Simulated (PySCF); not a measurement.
Choosing a molecule for a target property.

All species are isolated and taken at one optimised geometry, non-relativistic unless stated. Electronic properties by PySCF.

Dipoles, sizes and rotational constants follow the conformer. The torsions of the flexible species, by atom-mapped SMILES:
- `[CH3:1][CH2:2][P:3]([CH3:4])[CH2:5][P@@H:6]([CH3:7])=[O:8]`: C1–C2–P3–C4 -176°, C2–P3–C5–P6 -34°, P3–C5–P6–C7 179°
- `[CH3:1]/[CH:2]=[C:3](\[Cl:4])[C:5]([CH3:6])([CH3:7])[SiH3:8]`: C2–C3–C5–C6 109°
- `[CH3:1][Si:2]([CH3:3])([CH3:4])[O:5][C@H:6]1[O:7][CH2:8][C:9]1=[O:10]`: C1–Si2–O5–C6 159°, Si2–O5–C6–O7 -69°
- `[CH3:1][Si:2]([Cl:3])([Cl:4])[Si:5]([Cl:6])([Cl:7])[Cl:8]`: C1–Si2–Si5–Cl6 -59°
- `[CH3:1][C@H:2]1[CH2:3][P@@:4](=[O:5])([N:6]([SiH3:7])[SiH3:8])[CH2:9]1`: C3–P4–N6–Si7 151°
- `[CH3:1][CH2:2][Si@@H:3]([S:4][SiH3:5])[N:6]([CH3:7])[CH3:8]`: C1–C2–Si3–S4 147°, C2–Si3–S4–Si5 50°, C2–Si3–N6–C7 44°
- `[CH3:1][CH2:2][CH2:3][c:4]1[c:5]([CH3:6])[cH:7][s:8][c:9]1[F:10]`: C1–C2–C3–C4 180°, C2–C3–C4–C5 -89°

(1) Wanted: dipole moment between 1.4 D and 2.4 D (PBE0/pcSseg-1) and HOMO energy above -7.5 eV (PBE0/pcSseg-1), at GFN2-xTB geometries. Which candidate meets both?
A. `C/C=C(\Cl)C(C)(C)[SiH3]`
B. `C[Si](Cl)(Cl)[Si](Cl)(Cl)Cl`
C. `C1(CO[C@@H]1O[Si](C)(C)C)=O`
D. `C[C@H]1C[P@@](=O)(N([SiH3])[SiH3])C1`
E. `CCP(C)C[P@@H](C)=O`

(2) Wanted: HOMO–LUMO gap above 7 eV (PBE0/pcSseg-1) and smallest rotational constant below 0.5 GHz (GFN2-xTB), at GFN2-xTB geometries. Which candidate meets both?
A. `C[Si](Cl)(Cl)[Si](Cl)(Cl)Cl`
B. `CCCC1=C(F)SC=C1C`
C. `CC[Si@@H](S[SiH3])N(C)C`
D. `CCP(C)C[P@@H](C)=O`
E. `C[Si](C)(C)O[C@H]1OCC1=O`

## Answers

(1) A. Computed values:
```
                             species  dipole moment  HOMO energy
         C1(CO[C@@H]1O[Si](C)(C)C)=O         1.07 D     -7.45 eV
             C/C=C(\Cl)C(C)(C)[SiH3]         1.75 D     -6.94 eV
         C[Si](Cl)(Cl)[Si](Cl)(Cl)Cl         1.94 D     -8.63 eV
                  CCP(C)C[P@@H](C)=O         2.88 D     -6.49 eV
C[C@H]1C[P@@](=O)(N([SiH3])[SiH3])C1         3.35 D     -7.60 eV
```

(2) A. Computed values:
```csv
species,HOMO–LUMO gap,smallest rotational constant
C[Si](C)(C)O[C@H]1OCC1=O,6.00 eV,0.757 GHz
CCCC1=C(F)SC=C1C,6.34 eV,0.583 GHz
CC[Si@@H](S[SiH3])N(C)C,6.80 eV,0.657 GHz
CCP(C)C[P@@H](C)=O,7.25 eV,0.817 GHz
C[Si](Cl)(Cl)[Si](Cl)(Cl)Cl,7.61 eV,0.443 GHz
```

Timing: 7 timed runs behind this (PBE0/pcSseg-1 NMR shielding; inputs of 11 to 23 atoms) took 29 s to 2.6 min of wall time each (median 57 s), on one thread of Arm Neoverse V1 or Intel Xeon at 2.5 GHz (where recorded). Some hosts were shared with other jobs.
